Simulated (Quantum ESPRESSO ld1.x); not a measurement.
Values are calculated unless marked as measured or tabulated.
Orbital eigenvalues (eV) of neutral curium, [Rn] 5f7 6d1 7s2, at several levels of relativity; Dirac values are averaged over j with weights 2j + 1. Spin-unpolarised spherical Kohn-Sham, PBE, point nucleus, ld1.x of Quantum ESPRESSO 7.5. A level marked "c x" has the speed of light scaled by that factor and shares open shells by 2j + 1; other Dirac levels either fill j = l - 1/2 first or share by 2j + 1.

shell  non-rel.  Dirac, 2j+1 shares  Dirac, c x 0.85  Dirac, c x 10  change of magnitude, last against first (%)
4s      -1266.7             -1634.8          -1882.4        -1269.3                                        +0.21
4p      -1128.6             -1263.2          -1343.7        -1129.7                                        +0.09
4d      -870.72             -858.61          -849.33        -870.65                                        -0.01
4f      -511.71             -467.68          -447.47        -511.31                                        -0.08
5s      -278.45             -372.38          -436.71        -279.11                                        +0.24
5p      -223.49             -253.39          -272.09        -223.72                                        +0.10
5d      -126.60             -120.39          -117.14        -126.55                                        -0.04
6s      -39.549             -55.719          -68.478        -39.652                                        +0.26
6p      -24.277             -27.101          -29.724        -24.293                                        +0.06
5f      -14.846             -6.6183          -3.5311        -14.765                                        -0.55
6d      -3.6596             -2.0331          -1.4527        -3.6431                                        -0.45
7s      -3.5600             -4.5361          -5.5096        -3.5655                                        +0.15

Timing: 4 timed runs behind this took 0.75 to 1.3 s of wall time each, on one thread (processor not recorded).
